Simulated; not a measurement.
The C4–H5 bond of CH8BN (SMILES BC.N) is stretched (multiplicity 1, the rest rigid).
Geometry at rest (charge 0, multiplicity 1):
```xyz
11

B      0.47150     0.47187     0.26880
H      0.88696     0.39080     1.40556
H      1.20452     1.12622    -0.44247
C     -1.08881     0.84427     0.14888
H     -1.26317     1.85728     0.52204
H     -1.74158     0.18676     0.73784
H     -1.46304     0.83184    -0.88316
N      0.64446    -1.08100    -0.31944
H      0.08363    -1.73594     0.21943
H      1.61403    -1.37923    -0.27151
H      0.34282    -1.13570    -1.28891
```

Cores are frozen in the correlated methods.

Programs: an electronic-structure code (Gaussian basis) for Hartree–Fock, density functionals and correlated methods. Values without a source in brackets are computed.

Energies above the point at 1.094 Å (the B3LYP-D3(BJ) bond length), FIC-MRCISD+Q on CASSCF(2,2)/cc-pVDZ (kcal/mol): 7.41 at 0.984 Å; 2.72 at 1.203 Å; 108.68 at 3.499 Å.

**Question.** Take the last value as the depth D of a Morse curve D(1 − e^(−a(R − R₀)))², fit a and R₀ to the two near points, and test it at 1.476 and 1.914 Å.

**Answer.** 
With D = 108.7, both near points (counted from the curve's value at 1.094 Å) are met by a = 1.87 Å⁻¹ and R₀ = 1.109 Å, so k = 2Da² = 758 kcal/(mol Å²). The curve then gives 26.7 and 65.6 kcal/mol; the level itself gives 26.7 and 67.7, so Morse is off by 0.0 and -2.1.

The program is a code for electronic structure.
